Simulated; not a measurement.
`O[Si]([SiH3])(S)Cl` + `[SH][Zn][Cl]` → `O[Si](S)(S)Cl` + `[SiH3][Zn][Cl]`  (redistribution)

Calculated with an electronic-structure code (gas phase, PBE0-D4/def2-TZVP geometries, no zero-point term in ΔE). CCSD(T)/CBS adds triple-zeta CCSD(T) − MP2 to the extrapolated MP2 energy (def2 sets, frozen cores). Functionals use def2-TZVPP. HSE06 is defined as in plane-wave codes. Scalar relativity is left out up to krypton. Each species was taken in one conformer, which may not be the lowest.

```tsv
level	ΔE (kJ/mol)
BLYP-D4	-14.4
HSE06-D4	-11.8
```

Q: What does CCSD(T)/CBS give? (An estimate is asked.)

A: Computed: -7.0 kJ/mol. The listed levels differ from it by -7.4, -4.8 kJ/mol.

Largest T1 diagnostic among the species: 0.014.

In def2-TZVPP, CCSD(T) changes the Hartree–Fock value by −10.1 kJ/mol (the triples alone add −1.3 kJ/mol) and MP2 by −14.4 kJ/mol. From BLYP to BHLYP (50 % exact exchange), in def2-TZVPP and without D4, ΔE moves by +4.1 kJ/mol.

Wall-clock times of runs on species here: CCSD(T)/def2-TZVPP single point (2 runs), 1.7 to 3.4 min each. They ran on 4 threads of Arm Neoverse V1 (where recorded). Some shared hosts; development build.
